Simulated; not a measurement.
The numbers below are computed, except where a source is named.
Species: Bk II. Configuration: [Rn] 5f9 7s1. Level of theory: Dirac Kohn-Sham, Wu-Cohen GGA, spin-unpolarised, spherical densities, finite nucleus; open shells are shared between the two j in proportion to 2j + 1; Fermi nuclear charge, rms radius 5.82 fm (estimated from 0.836 A^(1/3) + 0.57 fm) (a radial shooting solver on a logarithmic mesh with Libxc functionals).

Unscreened Slater integrals over Kohn-Sham orbitals (eV). Large and small components are both included.

integral           value
F0(7s1/2,7s1/2)   6.8069
F0(7s1/2,5f7/2)   8.5793
G3(7s1/2,5f7/2)  0.56844
F0(7s1/2,5f5/2)   8.6101
G3(7s1/2,5f5/2)  0.51996
F0(7s1/2,6p3/2)   8.2977
G1(7s1/2,6p3/2)   1.0643
F0(5f7/2,5f7/2)   19.831
F2(5f7/2,5f7/2)   9.5953
F4(5f7/2,5f7/2)   6.1909
F6(5f7/2,5f7/2)   4.5202
F0(5f7/2,5f5/2)   20.195
F2(5f7/2,5f5/2)   9.7938
F4(5f7/2,5f5/2)   6.3267
G2(5f7/2,5f5/2)   9.7794
G4(5f7/2,5f5/2)   6.3194
G6(5f7/2,5f5/2)   4.6173
F0(5f7/2,6p3/2)   15.691
F2(5f7/2,6p3/2)   6.7969
G2(5f7/2,6p3/2)   4.5454
G4(5f7/2,6p3/2)   3.3081
F0(5f5/2,5f5/2)   20.575
F2(5f5/2,5f5/2)   10.012
F4(5f5/2,5f5/2)   6.4776
F0(5f5/2,6p3/2)   15.861
F2(5f5/2,6p3/2)   6.7528
G2(5f5/2,6p3/2)   4.3592
G4(5f5/2,6p3/2)   3.1975
F0(6p3/2,6p3/2)   13.923
F2(6p3/2,6p3/2)   7.5728

Time and hardware: the calculation behind this took 0.28 s (wall time) on one thread (processor not recorded).
